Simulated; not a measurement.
Values are calculated unless marked as measured or tabulated.
Task: These are the eigenvalues of the occupied orbitals of an atom or ion with whole-number occupations (eV). Code: a radial shooting solver on a logarithmic mesh with Libxc functionals. Model: scalar-relativistic Kohn-Sham, SCAN, spin-unpolarised, spherical densities, finite nucleus; meta-GGA in the generalised Kohn-Sham scheme; Fermi nuclear charge, rms radius of each element as measured or else 0.836 A^(1/3) + 0.57 fm.

1s: -139130.5
2s: -26814.35
2p: -21649.56
3s: -6942.811
3p: -5528.550
3d: -4433.697
4s: -1850.664
4p: -1388.839
4d: -969.7885
4f: -544.6465
5s: -423.3665
5p: -276.3042
5d: -133.3557
6s: -57.7967
6p: -24.9450
5f: -4.6051
7s: -4.1685

Which element is it, and in what charge state? The configuration may be excited.

Result: Z = 99, einsteinium, charge 0: Es in [Rn] 5f11 7s2. The list shows which subshells hold electrons but not how many an open one holds; the 1s level, -5113 hartree, gives Z - s = 101.1 by -(Z - s)^2/2, which with screening and relativity narrows Z to a few neighbours, and the depths of the outer levels then fix element, charge and occupations together.

The run behind this took 1.4 s of wall time on one thread of Arm Neoverse N1. The host was shared, so the time is rough.
